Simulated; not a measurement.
Molecule: HCl$_{2}$ (charge -1, singlet). It need not be the lowest isomer of its formula. 
Coordinates optimised at B3LYP-D3(BJ)/def2-TZVP:
```
Cl
H 1 1.5741
Cl 2 1.5741 1 180.00
```
Charge -1, spin multiplicity 1.

Basis-set convergence of Hartree-Fock and CCSD(T) correlation energies (hartree) with the program. Correlated levels leave the core frozen unless marked. Spin-orbit coupling is left out. No relativistic terms. This anion needs diffuse functions, which these sets lack.

| basis | functions | E(HF) | E(corr, CCSD(T)) |
|---|---|---|---|
| def2-SVP | 41 | -919.35017 | -0.31654 |
| def2-TZVPP | 98 | -919.68264 | -0.46764 |
| def2-QZVPP | 170 | … | … |

Fill in the missing entries.


- def2-QZVPP, E(HF): -919.71108
- def2-QZVPP, E(corr, CCSD(T)): -0.51499
